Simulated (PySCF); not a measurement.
## Identify the compound

The spectra below were simulated for a compound C7H4ClFO.

1H NMR (300 MHz, computed): δ 8.45 (m, 2H), 7.77 (d, 2H).

13C{1H} NMR (computed): δ 165.1 (C), 155.0 (C), 140.4 (CH, 2C), 135.5 (CH, 2C), 127.7 (C).

Isolated molecule, relativity neglected, single conformer, fast rotation and ring inversion assumed for equivalent nuclei. PBE0/pcSseg-1 with gauge-including orbitals; geometry: GFN2-xTB; PySCF 2.14.

Scale: 1H, 13C vs TMS (reference shieldings calculated alike).

Choose the structure that fits.
A. O=C(F)c1cccc(Cl)c1
B. O=C(Cl)c1ccccc1F
C. O=C(Cl)c1ccc(F)cc1
D. O=C(F)c1ccc(Cl)cc1
E. O=c1cccc(F)c(Cl)c1
F. O=C(Cl)c1cccc(F)c1

## Answers

D. 

Rings plus π bonds: 5 (1 ring in the answer). 5 carbon signals for 7 carbons: some carbons are equivalent by symmetry or fast rotation. Carbon types of the structure: 3 × C, 4 × CH, which accounts for all hydrogens. δC 165.1: carbonyl carbon. δC 155.0: aromatic carbon bearing chlorine. δC 140.4, 135.5: aromatic CH. δC 127.7: substituted aromatic carbon. δH 8.45, 7.77: hydrogen on an aromatic CH.

The others: O=C(Cl)c1ccccc1F would give 7 carbon signals, not 5; O=C(Cl)c1ccc(F)cc1 has carbons computed at 178.1, 175.2, 142.4, 132.3, 121.8; O=c1cccc(F)c(Cl)c1 would give 7 carbon signals, not 5; O=C(F)c1cccc(Cl)c1 would give 7 carbon signals, not 5; O=C(Cl)c1cccc(F)c1 would give 7 carbon signals, not 5.

Carbons that carry Cl, above all several Cl atoms, come out too deshielded, partly because spin–orbit coupling is missing. Splittings by 19F in the carbon and heteronuclear signals aren't shown, as no couplings were computed. Shifts are as computed. Against solution values, carbons near 30 ppm lie about +3 ppm off and those near 130 ppm about +5 ppm; carbons on Cl a further +6 ppm. Of 1211 compounds with measured shifts, 218 miss one by over three times the rms of a fit or turn the order of signals round; such compounds aren't used in these exercises. No couplings were computed; multiplicities are counted from neighbouring protons, with m where these are inequivalent, close in shift, in a saturated or five-membered ring or joined by F or P, and br s for small geminal =CH2 splittings.

Time and hardware: 6 timed runs behind this (PBE0/pcSseg-1 NMR shielding; inputs of 14 atoms) took 29 s to 1.8 min of wall time each (median 32 s), on one thread of various Arm Neoverse processors (where recorded). Some hosts were shared with other jobs.
